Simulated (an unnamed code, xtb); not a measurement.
C3H10O2Si: which of two conformers lies lower

Structure a: `CCC[SiH](O)O`, a singlet. Structure b: `CCC[SiH](O)O`, a singlet. Both are isolated molecules in the gas phase, relaxed with r2SCAN-D4/def2-SVP.

a (Å):

```yaml
atoms:
  - { symbol: C, position_ang: [0.0475, 1.1977, -2.9795] }
  - { symbol: C, position_ang: [0.6678, 1.9403, -1.7999] }
  - { symbol: C, position_ang: [0.9139, 1.0463, -0.5773] }
  - { symbol: O, position_ang: [-0.1793, -0.1340, 1.7441] }
  - { symbol: O, position_ang: [-1.7827, 1.4533, 0.1119] }
  - { symbol: Si, position_ang: [-0.6013, 0.2769, 0.1831] }
  - { symbol: H, position_ang: [-0.0651, 1.8552, -3.8559] }
  - { symbol: H, position_ang: [-0.9557, 0.8141, -2.7277] }
  - { symbol: H, position_ang: [0.6666, 0.3370, -3.2847] }
  - { symbol: H, position_ang: [0.0048, 2.7718, -1.5054] }
  - { symbol: H, position_ang: [1.6212, 2.4006, -2.1160] }
  - { symbol: H, position_ang: [1.3928, 1.6224, 0.2362] }
  - { symbol: H, position_ang: [1.6275, 0.2370, -0.8226] }
  - { symbol: H, position_ang: [-1.1122, -0.9612, -0.4925] }
  - { symbol: H, position_ang: [-0.7014, -0.8183, 2.1760] }
  - { symbol: H, position_ang: [-2.6843, 1.2006, 0.3382] }
```

b (Å):

```
atom    x (Å)    y (Å)    z (Å)
   C   1.1456   0.2496  -1.8511
   C  -0.0287  -0.4657  -1.1917
   C  -0.3833   0.0947   0.1910
   O  -3.1755  -0.7689  -0.0021
   O  -2.1237   0.1325   2.3984
  Si  -1.8427  -0.7378   1.0038
   H   2.0549   0.1725  -1.2323
   H   0.9312   1.3228  -1.9865
   H   1.3770  -0.1740  -2.8415
   H  -0.9175  -0.4093  -1.8464
   H   0.1994  -1.5442  -1.1042
   H   0.4851   0.0223   0.8729
   H  -0.6057   1.1778   0.1221
   H  -1.6110  -2.1790   1.3010
   H  -3.4450   0.0824  -0.3677
   H  -2.7994  -0.2186   2.9902
```

Task: Estimate which is lower in electronic energy at CCSD(T)/def2-SVP + ΔMP2/def2-TZVPP, and by roughly how much.

Result: The CCSD(T)/def2-SVP + ΔMP2/def2-TZVPP calculation puts structure b lower, by 1.00 kcal/mol.

The same difference at several levels:

| level | geometry | E(b) − E(a) (kcal/mol) | departure from the last row (kcal/mol) | job, with rough time for the two |
| --- | --- | --- | --- | --- |
| r2SCAN-D4/def2-SVP | r2SCAN-D4/def2-SVP | −0.93 | +0.07 | optimisation, 6.5 min |
| HF/def2-SVP | r2SCAN-D4/def2-SVP | −1.85 | −0.85 | part of the CCSD(T) run |
| MP2/def2-SVP | r2SCAN-D4/def2-SVP | −1.32 | −0.32 | part of the CCSD(T) run |
| CCSD(T)/def2-SVP | r2SCAN-D4/def2-SVP | −1.35 | −0.34 | single point |
| CCSD(T)/def2-SVP + ΔMP2/def2-TZVPP | r2SCAN-D4/def2-SVP | −1.00 |  | single point, 3.2 min |

None of the levels shown reverses the order. The largest departure from CCSD(T)/def2-SVP + ΔMP2/def2-TZVPP is that of HF/def2-SVP, 0.85 kcal/mol. Levels run at GFN2-xTB geometries aren't shown. The last row adds to CCSD(T) the change of the MP2 difference between the two basis sets, here +0.34 kcal/mol.

With harmonic frequencies from r2SCAN-D4/def2-SVP (ideal gas, rigid rotor, one conformer each, 298.15 K, 1 atm): on the last row, ΔE + ΔZPE = −0.84 kcal/mol. A mode under 50 cm⁻¹ makes harmonic enthalpies and free energies unreliable, so none is given.

The correlated steps freeze 10 core orbitals. Codes used: unnamed code; the last row on 2 threads of Intel(R) Xeon(R) Processor @ 2.50GHz (Skylake/Cascade Lake) on a shared host.

Time and hardware: 14 timed runs behind this (inputs of 16 atoms), on 2 threads of Intel Xeon at 2.5 GHz (Skylake/Cascade Lake). The machines were shared, so the times are rough. The unnamed code was a development build.
